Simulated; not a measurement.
`[SiH3]OB(S)Cl` + HBr → `SB(Cl)Br` + `O[SiH3]` at 298.15 K and 1 bar (ligand exchange at a B–O bond).

Gas-phase electronic energies from the program, PBE0-D4/def2-TZVP geometries. CBS: MP2 limit from def2 TZ/QZ plus the TZ coupled-cluster correction, frozen cores. For Br outer-core shells are correlated without core-valence functions, which leaves a few kJ/mol of doubt a bond. Scalar relativity is left out up to krypton. One conformer a species, not always the lowest.

```tsv
species	CCSD(T)/CBS energy (Eh)	H − E (kJ/mol)	S (J/(mol·K))
`[SiH3]OB(S)Cl`	-1249.16418	141.4	376.5
HBr	-2573.91920	24.6	198.6
`SB(Cl)Br`	-3456.37310	57.9	322.0
`O[SiH3]`	-366.69042	113.5	257.8
```

H − E and S are ideal-gas, rigid-rotor, harmonic terms from PBE0-D4/def2-TZVP, for one conformer and one mirror image of each species. 1 Eh = 2625.50 kJ/mol, R = 8.31446 J/(mol·K).

Task: By hand: ΔE, ΔH, ΔS and ΔG.

Result: ΔE = (-3456.37310) + (-366.69042) − (-1249.16418) − (-2573.91920) = 0.01986 Eh = 52.1 kJ/mol. Δ(H − E) = 57.9 + 113.5 − 141.4 − 24.6 = 5.4, so ΔH = 57.5 kJ/mol. ΔS = 322.0 + 257.8 − 376.5 − 198.6 = 4.7 J/(mol·K). ΔG = 57.5 − 298.15 × (4.7)/1000 = 56.1 kJ/mol.

Task: By hand: the equilibrium constant, and the temperature at which ΔG would vanish if ΔH and ΔS stayed fixed.

Result: log₁₀ K = −ΔG/(RT ln 10) = -9.8. ΔG = 0 at ΔH/ΔS = 12234 K, far beyond where these terms or the molecules hold.

The number of gas molecules stays the same, so ΔS is small and ΔH decides. A doubt of 5 kJ/mol in ΔE shifts log₁₀ K by 0.9 here. Other conformers and mirror images would add mixing entropy, several J/(mol·K) or more a flexible species. Modes under 60 cm⁻¹, often nearly free rotors, make the harmonic entropy too high. These are equilibria of isolated gas molecules and say nothing of rates. Largest T1 diagnostic: 0.012 (customary marks: 0.02 for closed shells, 0.045 for open ones).

Wall times of runs on species here (2 to 9 atoms): PBE0-D4/def2-TZVP relaxation (4 runs), 2.5 to 34 s each; PBE0-D4/def2-TZVP vibrational analysis (4 runs), 3.5 s to 2.2 min each. They ran on 2 to 4 threads of AMD EPYC 7R13 or Arm Neoverse V1 (where recorded). Some hosts were shared, so the times are rough. The program was a development build.
